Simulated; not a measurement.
Values are calculated unless marked as measured or tabulated.
All-electron atom: Mo III in [Kr] 4d3.5 4f0.5 (fractional occupations, a model configuration).

Level of theory: scalar-relativistic Kohn-Sham, SCAN, spin-polarised, spherical densities, finite nucleus; open shells are filled with parallel spins first (spin-orbit coupling, left out, can overturn this in heavy ions); meta-GGA in the generalised Kohn-Sham scheme; Fermi nuclear charge, rms radius 4.4091 fm (a radial shooting solver on a logarithmic mesh with Libxc functionals).

Energy parts (eV):
| part | energy |
|---|---|
| total | -110163.757 |
| kinetic | 113592.111 |
| electron-nucleus | -264594.426 |
| Hartree | 44204.868 |
| exchange-correlation | -3366.309 |

Orbitals (lengths in bohr, moments of r in powers of bohr):
[
 {"orbital": "1s down", "occ.": "1", "eigenvalue (eV)": "-19888.44", "<r^2>": "0.001669"},
 {"orbital": "1s up", "occ.": "1", "eigenvalue (eV)": "-19888.43", "<r^2>": "0.001669"},
 {"orbital": "2s up", "occ.": "1", "eigenvalue (eV)": "-2842.094", "<r^2>": "0.02782"},
 {"orbital": "2s down", "occ.": "1", "eigenvalue (eV)": "-2841.568", "<r^2>": "0.02781"},
 {"orbital": "2p up", "occ.": "3", "eigenvalue (eV)": "-2540.002", "<r^2>": "0.02194"},
 {"orbital": "2p down", "occ.": "3", "eigenvalue (eV)": "-2539.602", "<r^2>": "0.02193"},
 {"orbital": "3s up", "occ.": "1", "eigenvalue (eV)": "-508.1717", "<r^2>": "0.2095"},
 {"orbital": "3s down", "occ.": "1", "eigenvalue (eV)": "-507.9578", "<r^2>": "0.2096"},
 {"orbital": "3p up", "occ.": "3", "eigenvalue (eV)": "-408.1938", "<r^2>": "0.2150"},
 {"orbital": "3p down", "occ.": "3", "eigenvalue (eV)": "-407.9222", "<r^2>": "0.2150"},
 {"orbital": "3d up", "occ.": "5", "eigenvalue (eV)": "-246.4941", "<r^2>": "0.2074"},
 {"orbital": "3d down", "occ.": "5", "eigenvalue (eV)": "-245.9941", "<r^2>": "0.2072"},
 {"orbital": "4s up", "occ.": "1", "eigenvalue (eV)": "-89.9053", "<r^2>": "1.388"},
 {"orbital": "4s down", "occ.": "1", "eigenvalue (eV)": "-86.9455", "<r^2>": "1.368"},
 {"orbital": "4p up", "occ.": "3", "eigenvalue (eV)": "-63.1172", "<r^2>": "1.714"},
 {"orbital": "4p down", "occ.": "3", "eigenvalue (eV)": "-59.7851", "<r^2>": "1.683"},
 {"orbital": "4d up", "occ.": "3.5", "eigenvalue (eV)": "-25.3495", "<r^2>": "3.224"},
 {"orbital": "4f up", "occ.": "0.5", "eigenvalue (eV)": "-5.6243", "<r^2>": "40.09"}
]

The highest occupied level is 4f up at -5.624 eV. The density falls to 0.001 e/bohr^3 at r = 3.60 bohr. Spin moment in Bohr magnetons: 4. The electron density at the nucleus is 9.261e+04 e/bohr^3 (large components only). The spin density at the nucleus is -3.957 e/bohr^3 (1s -0.045, 2s -0.957, 3s 0.908, 4s -3.864).

Run on one thread of a shared host, so times are rough (Arm Neoverse V2): 0.19 s of CPU time, 0.19 s wall, 15 iterations on 2198 mesh points.

Empty levels of this run are not shown, since the potential may be unsettled where no density lies.
